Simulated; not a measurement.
Species: Cm3+. Configuration: [Rn] 5f7.

Calculated with a radial shooting solver on a logarithmic mesh with Libxc functionals: Dirac Kohn-Sham, LDA (Slater exchange, Perdew-Zunger correlation), spin-unpolarised, spherical densities, point nucleus; open shells fill j = l - 1/2 first.

Energy parts (Ry):
total: -62699.2395
kinetic: 78936.3953
electron-nucleus: -163685.8786
Hartree: 23054.9277
exchange-correlation: -1004.6839

Orbitals (lengths in bohr, moments of r in powers of bohr; <r^-3> diverges for s and p1/2; r(max) is where P^2 peaks):
1s1/2: occ. 2; eigenvalue (Ry) -9449.905; <r> 0.01279; r(max) 0.007491; <r^2> 0.0002312
2s1/2: occ. 2; eigenvalue (Ry) -1795.544; <r> 0.05284; r(max) 0.04541; <r^2> 0.003383
2p1/2: occ. 2; eigenvalue (Ry) -1733.544; <r> 0.04255; r(max) 0.03201; <r^2> 0.002310
2p3/2: occ. 4; eigenvalue (Ry) -1385.181; <r> 0.05335; <r^-3> 41270; r(max) 0.04149; <r^2> 0.003470
3s1/2: occ. 2; eigenvalue (Ry) -460.8279; <r> 0.1379; r(max) 0.1285; <r^2> 0.02193
3p1/2: occ. 2; eigenvalue (Ry) -432.7035; <r> 0.1292; r(max) 0.1187; <r^2> 0.01962
3p3/2: occ. 4; eigenvalue (Ry) -351.5367; <r> 0.1486; <r^-3> 10420; r(max) 0.1374; <r^2> 0.02570
3d3/2: occ. 4; eigenvalue (Ry) -307.8486; <r> 0.1278; <r^-3> 1865; r(max) 0.1052; <r^2> 0.01917
3d5/2: occ. 6; eigenvalue (Ry) -291.7983; <r> 0.1334; <r^-3> 1398; r(max) 0.1101; <r^2> 0.02077
4s1/2: occ. 2; eigenvalue (Ry) -121.7141; <r> 0.2986; r(max) 0.2854; <r^2> 0.1008
4p1/2: occ. 2; eigenvalue (Ry) -108.9096; <r> 0.2962; r(max) 0.2809; <r^2> 0.1000
4p3/2: occ. 4; eigenvalue (Ry) -87.27364; <r> 0.3340; <r^-3> 2816; r(max) 0.3169; <r^2> 0.1267
4d3/2: occ. 4; eigenvalue (Ry) -67.15219; <r> 0.3289; <r^-3> 477.4; r(max) 0.3039; <r^2> 0.1246
4d5/2: occ. 6; eigenvalue (Ry) -63.23661; <r> 0.3399; <r^-3> 347.7; r(max) 0.3140; <r^2> 0.1329
4f5/2: occ. 6; eigenvalue (Ry) -36.71447; <r> 0.3251; <r^-3> 88.19; r(max) 0.2640; <r^2> 0.1233
4f7/2: occ. 8; eigenvalue (Ry) -35.65708; <r> 0.3304; <r^-3> 82.06; r(max) 0.2684; <r^2> 0.1272
5s1/2: occ. 2; eigenvalue (Ry) -29.09757; <r> 0.6132; r(max) 0.5857; <r^2> 0.4207
5p1/2: occ. 2; eigenvalue (Ry) -23.96047; <r> 0.6347; r(max) 0.6000; <r^2> 0.4526
5p3/2: occ. 4; eigenvalue (Ry) -18.53955; <r> 0.7151; <r^-3> 702.0; r(max) 0.6732; <r^2> 0.5742
5d3/2: occ. 4; eigenvalue (Ry) -11.06223; <r> 0.7900; <r^-3> 100.4; r(max) 0.7192; <r^2> 0.7090
5d5/2: occ. 6; eigenvalue (Ry) -10.25509; <r> 0.8180; <r^-3> 71.83; r(max) 0.7428; <r^2> 0.7601
6s1/2: occ. 2; eigenvalue (Ry) -5.86461; <r> 1.343; r(max) 1.233; <r^2> 2.014
6p1/2: occ. 2; eigenvalue (Ry) -4.33804; <r> 1.489; r(max) 1.338; <r^2> 2.488
6p3/2: occ. 4; eigenvalue (Ry) -3.43868; <r> 1.721; <r^-3> 111.2; r(max) 1.537; <r^2> 3.320
5f5/2: occ. 6; eigenvalue (Ry) -2.29076; <r> 1.192; <r^-3> 9.155; r(max) 0.9123; <r^2> 1.719
5f7/2: occ. 1; eigenvalue (Ry) -2.18668; <r> 1.225; <r^-3> 8.274; r(max) 0.9306; <r^2> 1.819

The highest occupied level is 5f7/2 at -29.751 eV. For comparison, the ionisation energy in NIST's Atomic Spectra Database is 37.7 eV (semi-empirical). In exact Kohn-Sham theory the highest level is minus the ionisation energy, but local and semilocal functionals leave it too shallow, through self-interaction and a potential that decays too fast; potentials with the right tail come closer. Summed over all electrons, <r^2> = 50.23 bohr^2, which gives a Langevin (diamagnetic) susceptibility term of -39.8 x 10^-6 cm^3/mol. The density falls to 0.001 e/bohr^3 at r = 3.46 bohr.

Beside tabulated values, note that spin-unpolarised runs miss the spin-polarisation part of the exchange energy of open shells.

Time and hardware: the run behind this took 0.24 s of wall time on one thread (processor not recorded).
